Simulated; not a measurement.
Input (wB97X-V/def2-TZVPD):

Input:
```yaml
crystal:
  periodic: [false, false, false]
  atoms:
    - {symbol: Li, position_ang: [-1.02562525, -0.63876841, -0.86919036]}
    - {symbol: O, position_ang: [0.28597198, 0.13039418, 0.24605443]}
    - {symbol: H, position_ang: [0.78909988, 0.87315175, 0.63913559]}
basis:
  gaussian:
    orbitals: def2-TZVPD
hamiltonian:
  xc: {name: wB97X-V}
total_charge: 1
magnetization: {spin_polarized: true, initial_magnetization: 1}
output: {forces: true}
```

End of the output:

```
173 factors; integrals over basis functions are off by at most 3.7e-5 eV
mean field: 0.24 GiB planned
mean field evaluation 1: about -2252.2033 eV, gradient 5.1e1 eV
mean field evaluation 2: about -2254.2076 eV, gradient 4.3e1 eV
mean field evaluation 4: about -2260.0442 eV, gradient 1.9e-1 eV
mean field evaluation 8: about -2260.0463 eV, gradient 1.9e-2 eV
mean field evaluation 16: about -2260.0463 eV, gradient 5.6e-5 eV
mean field -2260.04633908 eV, -83.0551710466 hartree, gradient 8.8e-6 eV, S^2 0.752449; 1 other end points of the search recorded, 0 dependent functions left out
the calculation of the forces begins
reference -2260.04633781 eV, -83.0551710001 hartree; 6, 5 occupied and 60, 61 virtual orbitals, 400 factors
Total energy: -2260.04633781 eV, -83.0551710001 hartree
Atom 0 at    -1.025625    -0.638768    -0.869190 Å, force    -0.059836    -0.019679    -0.052074 eV/Å
Atom 1 at     0.285972     0.130394     0.246054 Å, force     0.103301     0.043672     0.089148 eV/Å
Atom 2 at     0.789100     0.873152     0.639136 Å, force    -0.043465    -0.023993    -0.037074 eV/Å
Dipole moment:    -0.685231    -0.261688    -0.593520 e Å
```
